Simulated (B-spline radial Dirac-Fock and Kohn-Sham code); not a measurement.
In the model described below, an N4 (4d3/2) vacancy in No⁷⁺ in the configuration [Rn] 5f9, lives for 0.12 fs, which corresponds to a natural width of 5.55 eV. Out of 1000 such holes, about 1.6 decay by emitting a photon, 826 by a Coster-Kronig transition that moves the hole within the N shell, and the rest by ordinary Auger emission. The strongest X-ray line is N4-N6 at 503.4 eV, with 47 % of the radiative rate. The strongest electron group is N4-N7O4 near 207 eV, with 17 % of the non-radiative rate. The Coster-Kronig yields by final subshell (the deeper hole where both stay in the shell) are N6 0.626, N7 0.201. Independent-particle models tend to overestimate Coster-Kronig rates.

Level of theory: independent-particle radiative and Coulomb Auger rates from relativistic LDA hole-state orbitals, with Dirac-Fock energies; a radial atomic solver.

Values without a named source are computed, but for edge energies of neutral atoms, which are taken from tables.
